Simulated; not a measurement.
Results of a calculation; reference values are marked as such.
Isoelectronic series with 35 electrons, each ion in its NIST ground configuration. Level of theory: Dirac Kohn-Sham, PBE, spin-unpolarised, spherical densities, point nucleus; open shells fill j = l - 1/2 first (a radial shooting solver on a logarithmic mesh with Libxc functionals). Total energies (hartree) and mean radii <r> (bohr):

ion,configuration,E (hartree),4p3/2,4p1/2,4s1/2
Br,[Ar] 3d10 4s2 4p5,-2606.59714,2.124,2.074,1.676
Nb6+,[Ar] 3d10 4s2 4p5,-3811.49007,1.206,1.184,1.105
Ru9+,[Ar] 3d10 4s2 4p5,-4508.82521,1.019,0.9993,0.9523
Ag12+,[Ar] 3d10 4s2 4p5,-5270.41848,0.8870,0.8680,0.8384
Sn15+,[Ar] 3d10 4s2 4p5,-6097.24805,0.7870,0.7686,0.7496
I18+,[Ar] 3d10 4s2 4p5,-6990.44080,0.7083,0.6900,0.6779
Ba21+,[Ar] 3d10 4s2 4p5,-7951.2718,0.6444,0.6261,0.6187
Pr24+,[Ar] 3d10 4s2 4p5,-8981.1722,0.5913,0.5729,0.5687
Sm27+,[Ar] 3d10 4s2 4p5,-10081.7422,0.5464,0.5277,0.5260
Tb30+,[Ar] 3d10 4s2 4p5,-11254.7688,0.5079,0.4889,0.4889
Er33+,[Ar] 3d10 4s2 4p5,-12502.2476,0.4745,0.4550,0.4564
Lu36+,[Ar] 3d10 4s2 4p5,-13826.4108,0.4451,0.4251,0.4275
W39+,[Ar] 3d10 4s2 4p5,-15229.7597,0.4191,0.3986,0.4018
Ir42+,[Ar] 3d10 4s2 4p5,-16715.1059,0.3960,0.3749,0.3786
Hg45+,[Ar] 3d10 4s2 4p5,-18285.6214,0.3751,0.3534,0.3576
Bi48+,[Ar] 3d10 4s2 4p5,-19944.9010,0.3563,0.3339,0.3385
Rn51+,[Ar] 3d10 4s2 4p5,-21697.0401,0.3393,0.3161,0.3209

Estimate the row of Sr3+ ([Ar] 3d10 4s2 4p5).

Answer. E (hartree) -3177.60223; 4p3/2 1.501; 4p1/2 1.474; 4s1/2 1.325.

Time and hardware: 18 timed runs behind this took 0.14 to 0.17 s of wall time each (median 0.14 s), on one thread (processor not recorded).
